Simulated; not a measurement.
Harmonic frequencies (cm⁻¹) at PBE0-D4/def2-TZVP from the program: 580, 599, 655, 708, 730, 801, 917, 983, 990, 1133, 1559, 2234, 2240, 3196, 3220.

Question: Which molecule is it?
A. `O=COC=O`
B. `C#C[SiH3]`
C. `C1=C[SiH2]1`
D. `OC1=CB1`

Answer: C.

Wall-clock times of runs on species here: PBE0-D4/def2-TZVP vibrational analysis (4 runs), 27 to 88 s each. They ran on 2 threads of Arm Neoverse V1 or Intel Xeon at 2.7 GHz (where recorded). Some shared hosts; development build.
